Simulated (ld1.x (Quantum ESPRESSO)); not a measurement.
Cf TM semilocal: all-electron and pseudo phase curves

```
Element                 : californium
Generator               : ld1.x (Quantum ESPRESSO) 7.5
Type                    : norm-conserving Troullier–Martins (semilocal form)
Functional              : PBE
Relativity              : scalar-relativistic
Frozen core             : [Xe] 4f14 5d10 5f9
Valence charge          : 11
Reference configuration : 6s2 6p6 6d1 7s1.5 7p0 (charge +0.5)
Partial waves           : 6s (bound): rc 1.50 bohr; 6p (bound): rc 1.90 bohr; 6f channel at 0.05 Ry: rc 2.90 bohr; 6d (bound): rc 2.90 bohr
Local potential         : the d channel
Core correction         : none
```

Occupied shells without a wave of their own: 7s. They enter only through the test configuration that unscreens the potential.

The phase is arctan(r·u′/u) with u = r·R(r), unwrapped; energies in Ry, scanned from -7 to 5 Ry. A pole is an energy at which the radial function vanishes at the test radius. The pseudo phase is shifted by a multiple of π to meet the all-electron one at the reference energy, and phase errors are pseudo minus all-electron; the curves can meet again beyond the range given. Levels narrower than the energy grid can be missing from the lists of poles.

```tsv
channel	radius (bohr)	reference energy (Ry)	poles, all-electron	poles, pseudo	unbroken range about the reference energy with phases within 0.05 rad	phase error 1 Ry above the reference energy (rad)
s	3.15	-4.65	-4.63, 1.28	-4.63, 1.16	below -0.8	-0.000
p	3.15	-2.22	-2.12, 2.98	-2.12, 2.76	below 0.2	-0.001
d	3.15	-0.34	0.36	0.35	below 1.9	-0.004
f	3.15	0.05	-0.81, 3.12	0.82	-0.6 to 0.4	-2.187
```

Phases in the d channel:

```tsv
E (Ry)	all-electron	pseudo
-7.00	1.447	1.447
-6.48	1.442	1.442
-5.96	1.436	1.436
-5.44	1.429	1.429
-4.92	1.421	1.421
-4.40	1.411	1.411
-3.88	1.400	1.399
-3.36	1.385	1.384
-2.84	1.365	1.364
-2.32	1.336	1.335
-1.80	1.290	1.289
-1.28	1.196	1.195
-0.76	0.867	0.866
-0.24	-1.039	-1.040
0.28	-1.542	-1.544
0.80	-1.685	-1.690
1.32	-1.802	-1.814
1.84	-1.992	-2.039
2.36	-2.625	-2.925
2.88	-4.015	-4.191
3.40	-4.425	-4.489
3.92	-4.561	-4.599
4.44	-4.631	-4.662
4.96	-4.677	-4.705
```

The run behind this took 3 s (wall time) on one thread (processor not recorded).
